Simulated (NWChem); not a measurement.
```
         SMILES   formula       geometry optimised at
-  ------------  --------  --------------------------
A       C#CCCCl    C4H5Cl         PBE-D3(BJ)/def2-SVP
B  CN[Si@H](O)F  CH6FNOSi               PBE0/def2-SVP
C       F/C=C\F    C2H2F2  B3LYP/6-31G* (spherical d)
D  C(=O)(CC#C)O    C4H4O2         PBE-D3(BJ)/def2-SVP
```

Q: Rank by solvation free energy in water, lowest first, as NWChem gives it at B3LYP/def2-SVP with SMD on gas-phase geometries. Flexible species stand in one conformer each, which need not be the lowest.

A: D (-7.1 kcal/mol), B (-4.2 kcal/mol), A (-2.4 kcal/mol), C (0.3 kcal/mol)
